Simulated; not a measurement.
At III, 83 electrons, occupied as [Hg] 6p3.

Method: non-relativistic Kohn-Sham, exchange-only PBE, spin-polarised, spherical densities, point nucleus; open shells are filled with parallel spins first (spin-orbit coupling, left out, can overturn this in heavy ions); relativity is left out, which matters for an element this heavy; computed with a radial shooting solver on a logarithmic mesh with Libxc functionals.

Energy parts (eV):
part                   energy
total              -578636.16
kinetic             578636.16
electron-nucleus  -1374351.07
Hartree             227373.18
exchange            -10294.42

Orbitals (lengths in bohr, moments of r in powers of bohr; <r^-3> diverges for s and p1/2):
orbital  occ.  eigenvalue (eV)      <r^2>  <r^-3>   <1/r>
1s up       1        -85175.01  0.0004233       -   84.45
1s down     1        -85174.94  0.0004233       -   84.45
2s up       1        -14496.47   0.006544       -   19.95
2s down     1        -14496.45   0.006544       -   19.95
2p up       3        -13981.72   0.004816   21950   19.99
2p down     3        -13981.67   0.004816   21950   19.99
3s up       1        -3530.063    0.03999       -   7.789
3s down     1        -3530.030    0.03999       -   7.789
3p up       3        -3283.001    0.03664    4872   7.749
3p down     3        -3282.959    0.03664    4872   7.749
3d up       5        -2821.715    0.02797   877.4   7.690
3d down     5        -2821.676    0.02797   877.4   7.690
4s up       1        -829.4284     0.1860       -   3.461
4s down     1        -829.3608     0.1860       -   3.461
4p up       3        -719.2375     0.1887    1199   3.379
4p down     3        -719.1643     0.1887    1199   3.379
4d up       5        -515.1070     0.1928   194.5   3.212
4d down     5        -515.0295     0.1927   194.5   3.212
4f up       7        -236.2372     0.1983   46.44   2.928
4f down     7        -236.1540     0.1982   46.45   2.928
5s up       1        -165.6921     0.8667       -   1.522
5s down     1        -165.4860     0.8656       -   1.522
5p up       3        -126.8155     0.9813   244.0   1.422
5p down     3        -126.5874     0.9780   244.3   1.423
5d up       5         -61.9403      1.404   29.27   1.182
5d down     5         -61.4953      1.379   29.63   1.189
6s up       1         -31.9896      5.000       -  0.5993
6s down     1         -29.3452      4.974       -  0.6068
6p up       3         -22.9271      6.620   30.88  0.5182
6p down     0         -20.1934      6.847   30.93  0.5150

The highest occupied level is 6p up at -22.927 eV. Summed over all electrons, <r^2> = 58.19 bohr^2, which gives a Langevin (diamagnetic) susceptibility term of -46.1 x 10^-6 cm^3/mol. The spin density at the nucleus is -2.075 e/bohr^3 (1s -0.166, 2s 0.029, 3s 0.047, 4s -0.013, 5s 0.026, 6s -1.998).

The calculation behind this needed 0.38 s (wall time) on one thread (processor not recorded).
